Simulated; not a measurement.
The geometry has C3v symmetry (within 0.05 Å) and had no frequency check at the DFT level, so a distortion to lower symmetry isn't ruled out.

SeSi28H36 (central Si replaced) (charge 0, multiplicity 1)

Computed with PBE-D3(BJ)/def2-SVP.

HOMO: -3.93 eV
dipole moment: 2.75 D
LUMO: -2.87 eV
HOMO–LUMO gap: 1.05 eV
total energy: -10522.1021 Ha
cost: very roughly 8 core-minutes

Bond lengths (Å): Se1–Si2 2.472, Se1–Si4 2.471, Se1–Si5 2.472, Si2–Si6 2.354, Si2–Si8 2.354, Si2–Si11 2.343, Si3–Si7 2.318, Si3–Si9 2.318, Si3–Si12 2.318, Si4–Si10 2.354, Si4–Si14 2.343, Si4–Si15 2.354, Si5–Si13 2.354, Si5–Si16 2.343, Si5–Si17 2.354, Si6–Si18 2.367, Si6–Si20 2.353, Si6–H30 1.513, Si7–Si18 2.364, Si7–Si21 2.364, Si7–H31 1.516, Si8–Si19 2.366, Si8–Si22 2.353, Si8–H32 1.513, Si9–Si19 2.364, Si9–Si23 2.364, Si9–H33 1.516, Si10–Si20 2.353, Si10–Si21 2.366, Si10–H34 1.513, Si11–Si24 2.358, Si11–Si25 2.358, Si11–H35 1.513, Si12–Si26 2.364, Si12–Si27 2.364, Si12–H36 1.516, Si13–Si22 2.353, Si13–Si23 2.366, Si13–H37 1.513, Si14–Si24 2.358, Si14–Si28 2.358, Si14–H38 1.513, Si15–Si26 2.366, Si15–Si29 2.353, Si15–H39 1.513, Si16–Si25 2.358, Si16–Si28 2.358, Si16–H40 1.513, Si17–Si27 2.366, Si17–Si29 2.353, Si17–H41 1.513, Si18–H42 1.513, Si18–H43 1.504, Si19–H44 1.504, Si19–H45 1.513, Si20–H46 1.510, Si20–H47 1.504, Si21–H48 1.513, Si21–H49 1.504, Si22–H50 1.510, Si22–H51 1.504, Si23–H52 1.513, Si23–H53 1.504, Si24–H54 1.503, Si24–H55 1.511, Si25–H56 1.503, Si25–H57 1.511, Si26–H58 1.504, Si26–H59 1.513, Si27–H60 1.504, Si27–H61 1.513, Si28–H62 1.511, Si28–H63 1.503, Si29–H64 1.504, Si29–H65 1.510. Bond angles (°): Si2–Se1–Si4 106.1, Si2–Se1–Si5 106.1, Si4–Se1–Si5 106.1, Se1–Si2–Si6 103.9, Se1–Si2–Si8 103.9, Se1–Si2–Si11 111.3, Si6–Si2–Si8 108.7, Si6–Si2–Si11 114.1, Si8–Si2–Si11 114.1, Si7–Si3–Si9 117.7, Si7–Si3–Si12 117.7, Si9–Si3–Si12 117.6, Se1–Si4–Si10 103.9, Se1–Si4–Si14 111.3, Se1–Si4–Si15 103.9, Si10–Si4–Si14 114.0, Si10–Si4–Si15 108.7, Si14–Si4–Si15 114.0, Se1–Si5–Si13 103.8, Se1–Si5–Si16 111.3, Se1–Si5–Si17 103.9, Si13–Si5–Si16 114.0, Si13–Si5–Si17 108.7, Si16–Si5–Si17 114.1, Si2–Si6–Si18 116.6, Si2–Si6–Si20 112.9, Si2–Si6–H30 105.0, Si18–Si6–Si20 104.1, Si18–Si6–H30 108.3, Si20–Si6–H30 109.9, Si3–Si7–Si18 114.1, Si3–Si7–Si21 114.1, Si3–Si7–H31 116.9, Si18–Si7–Si21 100.5, Si18–Si7–H31 104.7, Si21–Si7–H31 104.7, Si2–Si8–Si19 116.5, Si2–Si8–Si22 112.9, Si2–Si8–H32 105.0, Si19–Si8–Si22 104.2, Si19–Si8–H32 108.3, Si22–Si8–H32 109.9, Si3–Si9–Si19 114.2, Si3–Si9–Si23 114.2, Si3–Si9–H33 116.9, Si19–Si9–Si23 100.4, Si19–Si9–H33 104.7, Si23–Si9–H33 104.7, Si4–Si10–Si20 112.9, Si4–Si10–Si21 116.5, Si4–Si10–H34 105.0, Si20–Si10–Si21 104.1, Si20–Si10–H34 109.9, Si21–Si10–H34 108.3, Si2–Si11–Si24 112.9, Si2–Si11–Si25 112.9, Si2–Si11–H35 108.6, Si24–Si11–Si25 103.7, Si24–Si11–H35 109.3, Si25–Si11–H35 109.3, Si3–Si12–Si26 114.1, Si3–Si12–Si27 114.2, Si3–Si12–H36 116.9, Si26–Si12–Si27 100.5, Si26–Si12–H36 104.7, Si27–Si12–H36 104.7, Si5–Si13–Si22 112.9, Si5–Si13–Si23 116.6, Si5–Si13–H37 105.0, Si22–Si13–Si23 104.1, Si22–Si13–H37 109.9, Si23–Si13–H37 108.3, Si4–Si14–Si24 112.9, Si4–Si14–Si28 112.9, Si4–Si14–H38 108.6, Si24–Si14–Si28 103.7, Si24–Si14–H38 109.3, Si28–Si14–H38 109.3, Si4–Si15–Si26 116.6, Si4–Si15–Si29 112.9, Si4–Si15–H39 105.0, Si26–Si15–Si29 104.1, Si26–Si15–H39 108.3, Si29–Si15–H39 109.9, Si5–Si16–Si25 112.9, Si5–Si16–Si28 112.9, Si5–Si16–H40 108.6, Si25–Si16–Si28 103.7, Si25–Si16–H40 109.3, Si28–Si16–H40 109.3, Si5–Si17–Si27 116.5, Si5–Si17–Si29 112.9, Si5–Si17–H41 105.0, Si27–Si17–Si29 104.1, Si27–Si17–H41 108.3, Si29–Si17–H41 109.9, Si6–Si18–Si7 114.7, Si6–Si18–H42 103.8, Si6–Si18–H43 110.7, Si7–Si18–H42 106.4, Si7–Si18–H43 113.3, H42–Si18–H43 107.1, Si8–Si19–Si9 114.7, Si8–Si19–H44 110.7, Si8–Si19–H45 103.9, Si9–Si19–H44 113.3, Si9–Si19–H45 106.4, H44–Si19–H45 107.1, Si6–Si20–Si10 106.6, Si6–Si20–H46 107.8, Si6–Si20–H47 113.1, Si10–Si20–H46 107.8, Si10–Si20–H47 113.1, H46–Si20–H47 108.3, Si7–Si21–Si10 114.7, Si7–Si21–H48 106.4, Si7–Si21–H49 113.3, Si10–Si21–H48 103.9, Si10–Si21–H49 110.7, H48–Si21–H49 107.1, Si8–Si22–Si13 106.6, Si8–Si22–H50 107.8, Si8–Si22–H51 113.0, Si13–Si22–H50 107.8, Si13–Si22–H51 113.0, H50–Si22–H51 108.3, Si9–Si23–Si13 114.7, Si9–Si23–H52 106.4, Si9–Si23–H53 113.3, Si13–Si23–H52 103.8, Si13–Si23–H53 110.7, H52–Si23–H53 107.1, Si11–Si24–Si14 109.5, Si11–Si24–H54 112.6, Si11–Si24–H55 106.9, Si14–Si24–H54 112.6, Si14–Si24–H55 106.9, H54–Si24–H55 108.1, Si11–Si25–Si16 109.5, Si11–Si25–H56 112.6, Si11–Si25–H57 106.9, Si16–Si25–H56 112.6, Si16–Si25–H57 106.9, H56–Si25–H57 108.1, Si12–Si26–Si15 114.7, Si12–Si26–H58 113.3, Si12–Si26–H59 106.4, Si15–Si26–H58 110.7, Si15–Si26–H59 103.9, H58–Si26–H59 107.1, Si12–Si27–Si17 114.8, Si12–Si27–H60 113.3, Si12–Si27–H61 106.4, Si17–Si27–H60 110.7, Si17–Si27–H61 103.9, H60–Si27–H61 107.1, Si14–Si28–Si16 109.5, Si14–Si28–H62 106.9, Si14–Si28–H63 112.6, Si16–Si28–H62 106.9, Si16–Si28–H63 112.6, H62–Si28–H63 108.1, Si15–Si29–Si17 106.6, Si15–Si29–H64 113.0, Si15–Si29–H65 107.8, Si17–Si29–H64 113.1, Si17–Si29–H65 107.8, H64–Si29–H65 108.3.
Charge 0, spin multiplicity 1.
